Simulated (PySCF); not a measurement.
Someone meant to run PBE0/def2-SVP (PySCF) on CH4OZn, charge +1, doublet, geometry from GFN2-xTB (such geometries of metal compounds can be far from the true shape) (a state made from the parent by changing its charge; the spin is typed, not shown lowest).

The PySCF input:
```python
from pyscf import gto, scf, dft

mol = gto.Mole()
mol.atom = '''
    Zn   -0.06713935    0.01641815    0.22854113
    C    -0.09045173    1.60271471   -1.12345935
    H    -0.85668018    2.30444572   -0.79569909
    H    -0.32861050    1.06001170   -2.04152611
    H     0.92704589    1.99372847   -1.07283234
    O     0.32348629   -1.66028118    0.33160529
    H     0.22724512   -2.18476923    1.14173734
'''
mol.basis = 'def2-svp'
mol.charge = 1
mol.spin = 1
mol.verbose = 4
mol.build()

mf = dft.UKS(mol)
mf.xc = '0.25*HF + PBE, PBE'
mf.kernel()
```

Output, abridged:

```
PySCF version 2.14.0

[INPUT] verbose = 4
[INPUT] num. atoms = 7
[INPUT] num. electrons = 47
[INPUT] charge = 1
[INPUT] spin (= nelec alpha-beta = 2S) = 1
[INPUT] symmetry False subgroup None
[INPUT] Mole.unit = angstrom
[INPUT] Symbol           X                Y                Z      unit          X                Y                Z       unit  Magmom
[INPUT]  1 Zn    -0.067139350000   0.016418150000   0.228541130000 AA   -0.126874983681   0.031025806972   0.431880143899 Bohr   0.0
[INPUT]  2 C     -0.090451730000   1.602714710000  -1.123459350000 AA   -0.170928997193   3.028691857712  -2.123030483582 Bohr   0.0
[INPUT]  3 H     -0.856680180000   2.304445720000  -0.795699090000 AA   -1.618890916543   4.354771279726  -1.503653357666 Bohr   0.0
[INPUT]  4 H     -0.328610500000   1.060011700000  -2.041526110000 AA   -0.620983846656   2.003131801835  -3.857925224049 Bohr   0.0
[INPUT]  5 H      0.927045890000   1.993728470000  -1.072832340000 AA    1.751862837004   3.767600775048  -2.027359300176 Bohr   0.0
[INPUT]  6 O      0.323486290000  -1.660281180000   0.331605290000 AA    0.611300493152  -3.137476719970   0.626643179557 Bohr   0.0
[INPUT]  7 H      0.227245120000  -2.184769230000   1.141737340000 AA    0.429431039944  -4.128615490077   2.157570878789 Bohr   0.0

nuclear repulsion = 169.770746332703
number of shells = 35
number of NR pGTOs = 149
number of NR cGTOs = 79
basis = def2-svp
ecp = {}

******** <class 'pyscf.dft.uks.UKS'> ********
method = UKS
initial guess = minao
damping factor = 0
level_shift factor = 0
DIIS = <class 'pyscf.scf.diis.CDIIS'>
diis_start_cycle = 1
diis_space = 8
diis_damp = 0
SCF conv_tol = 1e-09
SCF conv_tol_grad = None
SCF max_cycles = 50
direct_scf = True
direct_scf_tol = 1e-13
number electrons alpha = 24  beta = 23
XC library pyscf.dft.libxc version 7.1.2
    S. Lehtola, C. Steigemann, M. J. T. Oliveira, and M. A. L. Marques,  SoftwareX 7, 1–5 (2018)
XC functionals = 0.25*HF + PBE, PBE
    J. P. Perdew, K. Burke, and M. Ernzerhof,  Phys. Rev. Lett. 77, 3865 (1996)
    J. P. Perdew, K. Burke, and M. Ernzerhof,  Phys. Rev. Lett. 78, 1396 (1997)
    J. P. Perdew, K. Burke, and M. Ernzerhof,  Phys. Rev. Lett. 77, 3865 (1996)
    J. P. Perdew, K. Burke, and M. Ernzerhof,  Phys. Rev. Lett. 78, 1396 (1997)
radial grids:
    Treutler-Ahlrichs [JCP 102, 346 (1995); DOI:10.1063/1.469408] (M4) radial grids

becke partition: Becke, JCP 88, 2547 (1988); DOI:10.1063/1.454033
pruning grids: <function nwchem_prune>
grids dens level: 3
symmetrized grids: False
atomic radii adjust function: <function treutler_atomic_radii_adjust>
small_rho_cutoff = 0
Set gradient conv threshold to 3.16228e-05
tot grids = 88072
init E= -1914.98887961374

cycle= 1 E= -1914.85080357339  delta_E= 0.138  |g|= 0.825  |ddm|= 1.98
cycle= 2 E= -1912.01201225107  delta_E= 2.84  |g|= 2.22  |ddm|= 2.47
cycle= 3 E= -1915.07536194992  delta_E= -3.06  |g|= 0.332  |ddm|= 2.26
cycle= 4 E= -1915.12146462068  delta_E= -0.0461  |g|= 0.132  |ddm|= 0.381
cycle= 5 E= -1915.12714267596  delta_E= -0.00568  |g|= 0.0328  |ddm|= 0.131
cycle= 6 E= -1915.12767433487  delta_E= -0.000532  |g|= 0.0218  |ddm|= 0.0477
cycle= 7 E= -1915.12796864223  delta_E= -0.000294  |g|= 0.0138  |ddm|= 0.0339
cycle= 8 E= -1915.12822192851  delta_E= -0.000253  |g|= 0.00599  |ddm|= 0.048
cycle= 9 E= -1915.12830040982  delta_E= -7.85e-05  |g|= 0.00263  |ddm|= 0.0359
cycle= 10 E= -1915.1283113145  delta_E= -1.09e-05  |g|= 0.000765  |ddm|= 0.0154
cycle= 11 E= -1915.1283117364  delta_E= -4.22e-07  |g|= 0.000145  |ddm|= 0.00183
cycle= 12 E= -1915.12831176361  delta_E= -2.72e-08  |g|= 3.87e-05  |ddm|= 0.000739
cycle= 13 E= -1915.12831176909  delta_E= -5.48e-09  |g|= 3.95e-05  |ddm|= 0.000315
cycle= 14 E= -1915.12831177019  delta_E= -1.11e-09  |g|= 8.67e-06  |ddm|= 0.000149
cycle= 15 E= -1915.12831177022  delta_E= -2.82e-11  |g|= 2.25e-06  |ddm|= 1.31e-05
Extra cycle  E= -1915.12831177026  delta_E= -3.5e-11  |g|= 2.45e-06  |ddm|= 6.77e-06
converged SCF energy = -1915.12831177026  <S^2> = 0.77070783  2S+1 = 2.0206017
```

Q: What went wrong, and how is it mended?

A: The exchange weights add up to more than one. The run ends without an error, but with the wrong result: -1915.12831 Eh against -1894.04698 Eh for the correct input (-21.08 Eh). Signs: functional in use 0.25*HF + PBE, PBE in place of pbe0. Mend: '0.25*HF + 0.75*PBE, PBE'.
```diff
 mf = dft.UKS(mol)
-mf.xc = '0.25*HF + PBE, PBE'
+mf.xc = 'pbe0'
 mf.kernel()
```
